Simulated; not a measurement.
Series SiClX3: r2SCAN-D4/def2-TZVP single points on relaxed structures, gas phase. Binding counts from free atoms in the multiplicity of their measured ground term, without zero-point energy. The structures are stationary points that may keep the symmetry of their start.

| species | atoms | state | geometry | HOMO (eV) | LUMO (eV) | gap (eV) | binding per atom (eV) | point group (within 0.1 Å) |
| --- | --- | --- | --- | --- | --- | --- | --- | --- |
| SiCl(vinyl)3 (C6H9ClSi) | 17 | singlet | PBE-D4/def2-SVP | -6.84 | -1.64 | 5.20 | 4.32 | – |
| SiCl(NHMe)3 (C3H12ClN3Si) | 20 | singlet | r2SCAN-D4/def2-SVP | -5.71 | 0.63 | 6.34 | 3.87 | – |
| SiCl(OAc)3 (C6H9ClO6Si) | 23 | singlet | r2SCAN-D4/def2-SVP | -6.98 | -1.28 | 5.70 | 4.69 | – |
| SiClEt3 (C6H15ClSi) | 23 | singlet | r2SCAN-D4/def2-SVP | -6.92 | 0.69 | 7.61 | 4.03 | C3 |

The gap (eV) runs from 5.20 (SiCl(vinyl)3) to 7.61 (SiClEt3).

Time and hardware: 15 of the runs behind this (inputs of 17 to 23 atoms) needed 4.2 to 94 s of wall time each (median 20 s), on 4 threads of various Arm Neoverse and Intel Xeon processors. The hosts were shared, so the times are rough. The program was a development build.
